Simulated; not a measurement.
C$_{3}$H$_{3}$ (SMILES [CH]=C=C), doublet (typed; the unrestricted solution is spin-contaminated), at a GFN2-xTB geometry.

Here is a job for the program.
Input:
```yaml
crystal:
  periodic: [false, false, false]
  atoms:
    - {symbol: C, position_ang: [0.00140388, -0.01899720, 0.10918779]}
    - {symbol: C, position_ang: [0.01684836, -0.22799011, 1.31038999]}
    - {symbol: C, position_ang: [-0.01571971, 0.21271738, -1.22260886]}
    - {symbol: H, position_ang: [0.03012627, -0.40766541, 2.34308704]}
    - {symbol: H, position_ang: [0.89984787, 0.24626573, -1.78481618]}
    - {symbol: H, position_ang: [-0.94516933, 0.36701923, -1.74008438]}
basis:
  gaussian:
    orbitals: cc-pVDZ
magnetization: {spin_polarized: true, initial_magnetization: 1}
correlation: {method: mp2, electrons: outside_noble_gas}
accuracy: high
```

Give the total energy at the level the program with MP2/cc-pVDZ.

-231.210259 Ry

What is the computed number of basis functions (MP2/cc-pVDZ)?

57

Give the MP2 correlation energy at the level MP2/cc-pVDZ.

-0.3452 Eh

Estimate the SCF-reference <S^2> that MP2/cc-pVDZ returns for this input.

0.958
